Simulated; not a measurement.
The numbers below are computed, except where a source is named.
All-electron atom: At+ in [Hg] 6p4.

Code: a radial shooting solver on a logarithmic mesh with Libxc functionals. Model: scalar-relativistic Kohn-Sham, SCAN, spin-polarised, spherical densities, finite nucleus; open shells are filled with parallel spins first (spin-orbit coupling, left out, can overturn this in heavy ions); meta-GGA in the generalised Kohn-Sham scheme; Fermi nuclear charge, rms radius 5.5391 fm.

Energy parts (eV):
total: -622136.56
kinetic: 710305.86
electron-nucleus: -1557728.44
Hartree: 236508.75
exchange-correlation: -11222.73

Orbitals (lengths in bohr, moments of r in powers of bohr):
[
 {"orbital": "1s up", "occ.": "1", "eigenvalue (eV)": "-95976.94", "<r^4>": "2.956e-07", "<r>": "0.01529", "<1/r>": "107.2"},
 {"orbital": "1s down", "occ.": "1", "eigenvalue (eV)": "-95976.90", "<r^4>": "2.956e-07", "<r>": "0.01529", "<1/r>": "107.2"},
 {"orbital": "2s up", "occ.": "1", "eigenvalue (eV)": "-17439.59", "<r^4>": "0.00004195", "<r>": "0.06428", "<1/r>": "25.24"},
 {"orbital": "2s down", "occ.": "1", "eigenvalue (eV)": "-17439.56", "<r^4>": "0.00004195", "<r>": "0.06428", "<1/r>": "25.24"},
 {"orbital": "2p up", "occ.": "3", "eigenvalue (eV)": "-14834.10", "<r^4>": "0.00003572", "<r>": "0.05882", "<1/r>": "21.86"},
 {"orbital": "2p down", "occ.": "3", "eigenvalue (eV)": "-14834.07", "<r^4>": "0.00003572", "<r>": "0.05882", "<1/r>": "21.86"},
 {"orbital": "3s up", "occ.": "1", "eigenvalue (eV)": "-4276.186", "<r^4>": "0.001492", "<r>": "0.1658", "<1/r>": "9.350"},
 {"orbital": "3s down", "occ.": "1", "eigenvalue (eV)": "-4276.158", "<r^4>": "0.001492", "<r>": "0.1658", "<1/r>": "9.350"},
 {"orbital": "3p up", "occ.": "3", "eigenvalue (eV)": "-3533.237", "<r^4>": "0.001698", "<r>": "0.1684", "<1/r>": "8.378"},
 {"orbital": "3p down", "occ.": "3", "eigenvalue (eV)": "-3533.203", "<r^4>": "0.001698", "<r>": "0.1684", "<1/r>": "8.378"},
 {"orbital": "3d up", "occ.": "5", "eigenvalue (eV)": "-2807.288", "<r^4>": "0.001309", "<r>": "0.1529", "<1/r>": "7.829"},
 {"orbital": "3d down", "occ.": "5", "eigenvalue (eV)": "-2807.250", "<r^4>": "0.001309", "<r>": "0.1529", "<1/r>": "7.829"},
 {"orbital": "4s up", "occ.": "1", "eigenvalue (eV)": "-1021.320", "<r^4>": "0.03173", "<r>": "0.3631", "<1/r>": "4.038"},
 {"orbital": "4s down", "occ.": "1", "eigenvalue (eV)": "-1021.281", "<r^4>": "0.03173", "<r>": "0.3631", "<1/r>": "4.038"},
 {"orbital": "4p up", "occ.": "3", "eigenvalue (eV)": "-776.9589", "<r^4>": "0.04290", "<r>": "0.3880", "<1/r>": "3.615"},
 {"orbital": "4p down", "occ.": "3", "eigenvalue (eV)": "-776.9243", "<r^4>": "0.04290", "<r>": "0.3880", "<1/r>": "3.615"},
 {"orbital": "4d up", "occ.": "5", "eigenvalue (eV)": "-503.4588", "<r^4>": "0.05653", "<r>": "0.4063", "<1/r>": "3.256"},
 {"orbital": "4d down", "occ.": "5", "eigenvalue (eV)": "-503.4091", "<r^4>": "0.05652", "<r>": "0.4062", "<1/r>": "3.256"},
 {"orbital": "4f up", "occ.": "7", "eigenvalue (eV)": "-205.4440", "<r^4>": "0.08110", "<r>": "0.4178", "<1/r>": "2.882"},
 {"orbital": "4f down", "occ.": "7", "eigenvalue (eV)": "-205.3697", "<r^4>": "0.08107", "<r>": "0.4178", "<1/r>": "2.882"},
 {"orbital": "5s up", "occ.": "1", "eigenvalue (eV)": "-198.5693", "<r^4>": "0.6936", "<r>": "0.7901", "<1/r>": "1.734"},
 {"orbital": "5s down", "occ.": "1", "eigenvalue (eV)": "-198.5394", "<r^4>": "0.6953", "<r>": "0.7907", "<1/r>": "1.732"},
 {"orbital": "5p down", "occ.": "3", "eigenvalue (eV)": "-128.2817", "<r^4>": "1.186", "<r>": "0.8950", "<1/r>": "1.496"},
 {"orbital": "5p up", "occ.": "3", "eigenvalue (eV)": "-128.2560", "<r^4>": "1.190", "<r>": "0.8950", "<1/r>": "1.497"},
 {"orbital": "5d up", "occ.": "5", "eigenvalue (eV)": "-49.3965", "<r^4>": "3.442", "<r>": "1.123", "<1/r>": "1.170"},
 {"orbital": "5d down", "occ.": "5", "eigenvalue (eV)": "-49.2271", "<r^4>": "3.311", "<r>": "1.118", "<1/r>": "1.175"},
 {"orbital": "6s up", "occ.": "1", "eigenvalue (eV)": "-29.1369", "<r^4>": "26.89", "<r>": "1.945", "<1/r>": "0.6615"},
 {"orbital": "6s down", "occ.": "1", "eigenvalue (eV)": "-27.4845", "<r^4>": "25.34", "<r>": "1.914", "<1/r>": "0.6750"},
 {"orbital": "6p up", "occ.": "3", "eigenvalue (eV)": "-15.5300", "<r^4>": "69.88", "<r>": "2.447", "<1/r>": "0.5165"},
 {"orbital": "6p down", "occ.": "1", "eigenvalue (eV)": "-13.7525", "<r^4>": "76.42", "<r>": "2.480", "<1/r>": "0.5124"}
]

The highest occupied level is 6p down at -13.753 eV. For comparison, the ionisation energy in NIST's Atomic Spectra Database is 17.88 eV (semi-empirical). In exact Kohn-Sham theory the highest level is minus the ionisation energy, but local and semilocal functionals leave it too shallow, through self-interaction and a potential that decays too fast; potentials with the right tail come closer. The density falls to 0.001 e/bohr^3 at r = 4.30 bohr. Summed over all electrons, <r^2> = 63.56 bohr^2, which gives a Langevin (diamagnetic) susceptibility term of -50.3 x 10^-6 cm^3/mol. Spin moment in Bohr magnetons: 2. The spin density at the nucleus is -17.67 e/bohr^3 (1s -0.56, 2s 0.21, 3s 1.13, 4s 1.80, 5s 6.58, 6s -26.83).

Cost: the calculation behind this took 0.35 s of wall time on one thread (processor not recorded).
